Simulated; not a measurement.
Cf4+, 94 electrons, occupied as [Rn] 5f8.

Method: non-relativistic Kohn-Sham, BLYP, spin-polarised, spherical densities, point nucleus; open shells are filled with parallel spins first (spin-orbit coupling, left out, can overturn this in heavy ions); relativity is left out, which matters for an element this heavy; computed with a radial shooting solver on a logarithmic mesh with Libxc functionals.

Energy parts (hartree):
part                       energy
total                 -29819.6784
kinetic                29815.0534
electron-nucleus      -70596.0965
Hartree                11444.0360
exchange-correlation    -482.6712

Orbitals (lengths in bohr, moments of r in powers of bohr):
orbital  occ.  eigenvalue (hartree)      <r>
1s down     1             -4211.513  0.01542
1s up       1             -4211.513  0.01542
2s up       1             -741.2410  0.06439
2s down     1             -741.2375  0.06439
2p up       3             -718.7969  0.05426
2p down     3             -718.7949  0.05426
3s up       1             -191.8980   0.1595
3s down     1             -191.8533   0.1595
3p up       3             -180.7577   0.1510
3p down     3             -180.7165   0.1510
3d up       5             -159.9291   0.1305
3d down     5             -159.8987   0.1305
4s up       1             -51.17016   0.3366
4s down     1             -51.15335   0.3366
4p up       3             -45.91012   0.3349
4p down     3             -45.89214   0.3349
4d up       5             -36.06817   0.3287
4d down     5             -36.04655   0.3287
4f up       7             -22.33961   0.3110
4f down     7             -22.30533   0.3109
5s up       1             -12.51152   0.6819
5s down     1             -12.36940   0.6807
5p up       3             -10.38697   0.7064
5p down     3             -10.24052   0.7051
5d up       5              -6.62030   0.7708
5d down     5              -6.46717   0.7700
6s up       1              -2.92999    1.480
6s down     1              -2.84720    1.499
6p up       3              -2.29611    1.628
6p down     3              -2.22998    1.654
5f up       7              -2.17235    1.005
5f down     1              -2.02763    1.020
6d up       0              -1.34685    2.101
6d down     0              -1.31361    2.144
7s up       0              -1.08623    3.139
7s down     0              -1.07226    3.169

The highest occupied level is 5f down at -55.175 eV. Spin moment in Bohr magnetons: 6. For comparison, the ionisation energy in NIST's Atomic Spectra Database is 52 eV (theoretical). In exact Kohn-Sham theory the highest level is minus the ionisation energy, but local and semilocal functionals leave it too shallow, through self-interaction and a potential that decays too fast; potentials with the right tail come closer. The electron density at the nucleus is 6.809e+05 e/bohr^3. The density falls to 0.001 e/bohr^3 at r = 3.31 bohr. The spin density at the nucleus is -0.410 e/bohr^3 (1s 0.004, 2s -0.506, 3s -1.094, 4s 0.017, 5s -3.805, 6s 4.974). Summed over all electrons, <r^2> = 47.92 bohr^2, which gives a Langevin (diamagnetic) susceptibility term of -38 x 10^-6 cm^3/mol.

The run behind this took 0.33 s of wall time on one thread (processor not recorded).
